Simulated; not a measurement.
All-electron atom: N3+ in [He] 2s1 3d1 (not the ground configuration). Calculated with a radial shooting solver on a logarithmic mesh with Libxc functionals: scalar-relativistic Kohn-Sham, PBE, spin-polarised, spherical densities, finite nucleus; open shells are filled with parallel spins first; Fermi nuclear charge, rms radius 2.5582 fm.

Local quantities along the radius. ELF = 1/(1 + alpha^2) is the electron localisation function; alpha = (tau - tau_W)/tau_unif compares the Pauli kinetic energy density with that of the uniform gas (summed over spins). tau is taken from the large components.

```
   r/bohr * ELF (the largest magnitude, 1, reaches the edge; | marks zero)
  0.01006 |                                                      *
  0.01125 |                                                      *
  0.01259 |                                                      *
  0.01408 |                                                      *
  0.01575 |                                                      *
  0.01761 |                                                      *
   0.0197 |                                                      *
  0.02204 |                                                      *
  0.02445 |                                                      *
  0.02735 |                                                      *
  0.03059 |                                                      *
  0.03421 |                                                      *
  0.03827 |                                                      *
   0.0428 |                                                      *
  0.04788 |                                                      *
  0.05355 |                                                      *
   0.0599 |                                                      *
    0.067 |                                                      *
  0.07494 |                                                      *
  0.08382 |                                                      *
  0.09375 |                                                      *
   0.1049 |                                                      *
   0.1173 |                                                      *
   0.1312 |                                                      *
   0.1467 |                                                      *
   0.1641 |                                                      *
   0.1836 |                                                      *
   0.2053 |                                                      *
   0.2297 |                                                      *
   0.2548 |                                                      *
    0.285 |                                                     *
   0.3188 |                                                 *
   0.3566 |                                   *
   0.3989 |               *
   0.4461 |     *
    0.499 |  *
   0.5582 |   *
   0.6243 |         *
   0.6983 |                        *
    0.781 |                                      *
   0.8736 |                                          *
   0.9771 |                                       *
    1.093 |                                *
    1.222 |                      *
    1.367 |             *
    1.529 |       *
    1.711 |    *
    1.913 |   *
     2.14 |   *
    2.394 |   *
    2.656 |   *
    2.971 |  *
    3.323 | *
    3.717 | *
    4.157 |*
     4.65 *
    5.201 *
    5.818 *
    6.507 *
    7.278 *
```

On this mesh the ELF has minima near r = 0.50 bohr, which separate the shells, and maxima near 0.87 (0.78).

The run behind this took 0.1 s of wall time on one thread of Arm Neoverse N1. The host was shared, so the time is rough.
